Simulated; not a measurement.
Neutral tennessine, 117 electrons, occupied as [Rn] 5f14 6d10 7s1.5 7p5.5 (fractional occupations, a model configuration).

All-electron calculation, Dirac Kohn-Sham, BLYP, spin-unpolarised, spherical densities, finite nucleus; open shells are shared between the two j in proportion to 2j + 1; Fermi nuclear charge, rms radius 6.13 fm (estimated from 0.836 A^(1/3) + 0.57 fm). Program: a radial shooting solver on a logarithmic mesh with Libxc functionals.

Energy parts (Ry):
| part | energy |
|---|---|
| total | -107056.6784 |
| kinetic | 161603.8219 |
| electron-nucleus | -304538.7846 |
| Hartree | 37424.3281 |
| exchange-correlation | -1546.0437 |

Orbitals (lengths in bohr, moments of r in powers of bohr; r(max) is where P^2 peaks):
[
 {"orbital": "1s1/2", "occ.": "2", "eigenvalue (Ry)": "-15891.59", "r(max)": "0.004635", "<r^4>": "4.665e-08"},
 {"orbital": "2s1/2", "occ.": "2", "eigenvalue (Ry)": "-3303.401", "r(max)": "0.03164", "<r^4>": "5.386e-06"},
 {"orbital": "2p1/2", "occ.": "2", "eigenvalue (Ry)": "-3236.806", "r(max)": "0.01977", "<r^4>": "2.684e-06"},
 {"orbital": "2p3/2", "occ.": "4", "eigenvalue (Ry)": "-2205.677", "r(max)": "0.03280", "<r^4>": "9.590e-06"},
 {"orbital": "3s1/2", "occ.": "2", "eigenvalue (Ry)": "-895.1326", "r(max)": "0.09198", "<r^4>": "0.0001971"},
 {"orbital": "3p1/2", "occ.": "2", "eigenvalue (Ry)": "-858.8963", "r(max)": "0.08293", "<r^4>": "0.0001551"},
 {"orbital": "3p3/2", "occ.": "4", "eigenvalue (Ry)": "-607.6093", "r(max)": "0.1080", "<r^4>": "0.0003867"},
 {"orbital": "3d3/2", "occ.": "4", "eigenvalue (Ry)": "-547.2676", "r(max)": "0.08126", "<r^4>": "0.0002301"},
 {"orbital": "3d5/2", "occ.": "6", "eigenvalue (Ry)": "-507.0007", "r(max)": "0.08720", "<r^4>": "0.0002867"},
 {"orbital": "4s1/2", "occ.": "2", "eigenvalue (Ry)": "-262.1644", "r(max)": "0.2042", "<r^4>": "0.003684"},
 {"orbital": "4p1/2", "occ.": "2", "eigenvalue (Ry)": "-243.5578", "r(max)": "0.1978", "<r^4>": "0.003475"},
 {"orbital": "4p3/2", "occ.": "4", "eigenvalue (Ry)": "-170.8895", "r(max)": "0.2432", "<r^4>": "0.007556"},
 {"orbital": "4d3/2", "occ.": "4", "eigenvalue (Ry)": "-141.2246", "r(max)": "0.2292", "<r^4>": "0.007030"},
 {"orbital": "4d5/2", "occ.": "6", "eigenvalue (Ry)": "-130.1225", "r(max)": "0.2404", "<r^4>": "0.008395"},
 {"orbital": "4f5/2", "occ.": "6", "eigenvalue (Ry)": "-91.33688", "r(max)": "0.1952", "<r^4>": "0.006617"},
 {"orbital": "4f7/2", "occ.": "8", "eigenvalue (Ry)": "-88.02295", "r(max)": "0.1999", "<r^4>": "0.007182"},
 {"orbital": "5s1/2", "occ.": "2", "eigenvalue (Ry)": "-71.70064", "r(max)": "0.4047", "<r^4>": "0.05157"},
 {"orbital": "5p1/2", "occ.": "2", "eigenvalue (Ry)": "-63.05048", "r(max)": "0.4061", "<r^4>": "0.05487"},
 {"orbital": "5p3/2", "occ.": "4", "eigenvalue (Ry)": "-41.54400", "r(max)": "0.4896", "<r^4>": "0.1167"},
 {"orbital": "5d3/2", "occ.": "4", "eigenvalue (Ry)": "-28.76170", "r(max)": "0.5022", "<r^4>": "0.1475"},
 {"orbital": "5d5/2", "occ.": "6", "eigenvalue (Ry)": "-25.82658", "r(max)": "0.5246", "<r^4>": "0.1769"},
 {"orbital": "5f5/2", "occ.": "6", "eigenvalue (Ry)": "-10.52361", "r(max)": "0.5516", "<r^4>": "0.3148"},
 {"orbital": "5f7/2", "occ.": "8", "eigenvalue (Ry)": "-9.85113", "r(max)": "0.5631", "<r^4>": "0.3457"},
 {"orbital": "6s1/2", "occ.": "2", "eigenvalue (Ry)": "-14.98096", "r(max)": "0.7867", "<r^4>": "0.7938"},
 {"orbital": "6p1/2", "occ.": "2", "eigenvalue (Ry)": "-11.62487", "r(max)": "0.8167", "<r^4>": "0.9919"},
 {"orbital": "6p3/2", "occ.": "4", "eigenvalue (Ry)": "-6.59583", "r(max)": "1.003", "<r^4>": "2.416"},
 {"orbital": "6d3/2", "occ.": "4", "eigenvalue (Ry)": "-2.55534", "r(max)": "1.148", "<r^4>": "5.764"},
 {"orbital": "6d5/2", "occ.": "6", "eigenvalue (Ry)": "-2.09353", "r(max)": "1.212", "<r^4>": "7.568"},
 {"orbital": "7s1/2", "occ.": "1.5", "eigenvalue (Ry)": "-1.79479", "r(max)": "1.682", "<r^4>": "22.85"},
 {"orbital": "7p1/2", "occ.": "1.83333", "eigenvalue (Ry)": "-0.94712", "r(max)": "1.884", "<r^4>": "46.15"},
 {"orbital": "7p3/2", "occ.": "3.66667", "eigenvalue (Ry)": "-0.36404", "r(max)": "2.552", "<r^4>": "208.3"}
]

The highest occupied level is 7p3/2 at -4.953 eV. Summed over all electrons, <r^2> = 100.1 bohr^2, which gives a Langevin (diamagnetic) susceptibility term of -79.3 x 10^-6 cm^3/mol. The electron density at the nucleus is 5.552e+07 e/bohr^3.

Run time: the run behind this took 0.24 s (wall time) on one thread (processor not recorded).
